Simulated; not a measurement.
Reactions of `[NH]=[W](=[NH])([OH])[OH]`.

Gas-phase electronic energies from the program, PBE0-D4/def2-TZVP geometries. CCSD(T)/CBS adds triple-zeta CCSD(T) − MP2 to the extrapolated MP2 energy (def2 sets, frozen cores). This one scheme is used for every species. DFT in def2-TZVPP. def2 core potentials past Kr. For W outer-core shells are correlated without core-valence functions, which leaves a few kJ/mol of doubt a bond. One conformer a species, not always the lowest.

```csv
reaction,CCSD(T)/CBS(def2) (eV)
`[NH]=[W](=[NH])([OH])[OH]` + NH₃ → `[NH]=[W](=[NH])([NH2])[OH]` + H₂O,0.22
`[NH]=[W](=[NH])([OH])[OH]` + CH₃OH → `C[O][W](=[NH])(=[NH])[OH]` + H₂O,?
`[NH]=[W](=[NH])([OH])[OH]` + HCl → `[NH]=[W](=[NH])([OH])[Cl]` + H₂O,-0.44
`[NH]=[W](=[NH])([OH])[OH]` + H–F → `[NH]=[W](=[NH])([OH])[F]` + H₂O,-0.27
`[NH]=[W](=[NH])([OH])[OH]` + CH₄ → `[CH3][W](=[NH])(=[NH])[OH]` + H₂O,1.01
```

Problem. Fill in the missing values. (Estimate.)

Solution. The program gave: `[NH]=[W](=[NH])([OH])[OH]` + CH₃OH → `C[O][W](=[NH])(=[NH])[OH]` + H₂O: -0.12 eV.

Largest T1 diagnostic: 0.020, for `[NH]=[W](=[NH])([OH])[OH]`.

Wall-clock times of runs on species here (2 to 12 atoms): PBE0-D4/def2-TZVPP single point (12 runs), 0.15 to 5.5 s each; PBE0-D4/def2-TZVP vibrational analysis (12 runs), 0.8 s to 4 min each. They ran on 2 to 4 threads of various AMD EPYC, Arm Neoverse and Intel Xeon processors (where recorded). Some hosts were shared, and the program was a development build.
